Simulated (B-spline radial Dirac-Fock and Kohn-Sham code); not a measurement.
# X-ray emission lines of Es¹⁷⁺

System: Es¹⁷⁺, configuration [Xe] 4f14 5d10 5f2 6s2.

Input of the calculation (task.json; shells as n, l, electrons):

```json
{"items": [{
  "Z": 99,
  "q": 17,
  "cfg": [[1, 0, 2], [2, 0, 2], [2, 1, 6], [3, 0, 2], [3, 1, 6], [3, 2, 10], [4, 0, 2], [4, 1, 6], [4, 2, 10], [4, 3, 14], [5, 0, 2], [5, 1, 6], [5, 2, 10], [5, 3, 2], [6, 0, 2]],
  "A": 252,
  "rrms": 5.8505,
  "do": ["binding"]
}]}
```

Run with: `python xray_run.py task.json out`

Calculated with a radial B-spline solver, using Dirac-Fock ΔSCF + Breit + QED. A line energy is the difference of two single-hole energies; the list is a selection of electric-dipole transitions between resolved j subshells. Correlation and solid-state effects are left out.

```
 line  energy (eV)  wavelength (Å)
 K-O3     138149.2        0.089747
 K-O2     138054.8        0.089808
 K-N3     137057.4        0.090461
 K-N2     136702.6        0.090696
 K-M3     133121.6        0.093136
 K-M2     131824.0        0.094053
 K-L3     118008.9         0.10506
 K-L2     112527.9         0.11018
L1-O3      26549.7         0.46699
L1-O2      26455.4         0.46865
L2-P1      25882.7         0.47902
L2-O4      25749.5         0.48150
L1-N3      25458.0         0.48702
L2-O1      25443.0         0.48730
L1-N2      25103.1         0.49390
L2-N4      24836.0         0.49921
L2-N1      23979.2         0.51705
L1-M3      21522.2         0.57608
L2-M4      21243.8         0.58363
L3-P1      20401.7         0.60772
```
